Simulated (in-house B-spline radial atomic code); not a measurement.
Inner levels of californium as electrons are removed. A shift is the extra binding of the orbital against the neutral atom ([Rn] 5f5/2(6) 5f7/2(4) 7s2). The density at the nucleus is averaged over the nuclear charge. Computed with a radial B-spline atomic code at the basis-set limit: Dirac-Hartree-Fock, jj configuration that fills j = l - 1/2 first, finite nuclei.

A number in brackets counts the electrons of a j subshell.

```csv
ion,configuration,shift of 1s1/2 (eV),radius of 1s1/2 (bohr),Σ<r²> (bohr²),change of density at nucleus (bohr⁻³)
Cf92+,[He] 2s2 2p1/2(2),12242,0.012367,0.01048,-379858
Cf93+,[He] 2s2 2p1/2(1),13099.8,0.012355,0.0083879,-447492
Cf94+,[He] 2s2,13966.6,0.012344,0.006347,-517511
Cf95+,[He] 2s1,14656.4,0.012343,0.0033678,-1.18393e+06
Cf96+,1s2,15350.6,0.012337,0.00043102,-1.86082e+06
Cf97+,1s1,17482.3,0.012272,0.00021321,-5.33209e+06
```

Time and hardware: 7 timed runs behind this took 0.07 to 2 s of wall time each (median 0.16 s), on one thread (processor not recorded).
